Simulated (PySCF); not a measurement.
C5H7FO4.
Numbering: `[CH3:1][C:2](=[O:3])[C:4]1([F:5])[O:6][CH2:7][O:8][CH2:9][O:10]1` (hydrogens: H11, H12, H13 on C1; H14, H15 on C7; H16, H17 on C9)

Theory: PySCF 2.14.0, PBE0-D3(BJ)/def2-SVP geometry optimisation, gas phase.

Problem. What internal coordinates does the optimisation give?

Solution. 
```csv
bond,length (Å)
C1–C2,1.496
C2=O3,1.199
C2–C4,1.545
C4–F5,1.359
"C4–O6, C4–O10",1.379
"O6–C7, C9–O10",1.409
"C7–O8, O8–C9",1.389
"C1–H11, C1–H12, C1–H13",1.099
"C7–H14, C9–H16",1.108
"C7–H15, C9–H17",1.096
```

Bonds in one row agree within 0.01 Å and their mean is given. A selection of angles:
```csv
angle,degrees
C1–C2–O3,125.4
C1–C2–C4,115.0
O3–C2–C4,119.5
C2–C4–F5,109.8
C2–C4–O6,108.2
F5–C4–O6,109.1
O6–C4–O10,112.3
C4–O6–C7,112.7
O6–C7–O8,110.8
C7–O8–C9,109.9
```

Torsions: C1–C2–C4–F5 -178° (antiperiplanar); C2–C4–O6–C7 -170° (antiperiplanar); C4–O6–C7–O8 54° (synclinal); O6–C7–O8–C9 -58° (synclinal); C7–O8–C9–O10 58° (synclinal); O8–C9–O10–C4 -55° (synclinal); C2–C4–O10–C9 170° (antiperiplanar).

Of the pairs four or more bonds apart, F5···H16 is among the closest relative to their van der Waals radii: 2.54 Å, 95 % of the sum of Bondi's values. The 7 C–O bonds span 1.199 Å (C2=O3, drawn double) to 1.409 Å (O6–C7, drawn single), a spread of 0.210 Å. The 2 C–C bonds span 1.496 Å (C1–C2, drawn single) to 1.545 Å (C2–C4, drawn single), a spread of 0.049 Å. The 6-membered ring C4–O6–C7–O8–C9–O10 has internal angles of 109.9° to 112.7° (sum 669°, against 720° for a flat polygon); it is puckered, 0.21 Å rms from its mean plane, widest ring torsion 58°.

No frequency check. The numbers are those of one conformer.

Run time: the PBE0-D3(BJ)/def2-SVP geometry optimisation behind this (17 atoms in its input) took 6.6 min (wall time) on one thread of AMD EPYC, with a peak memory of 0.69 GiB. The host was shared with other jobs.
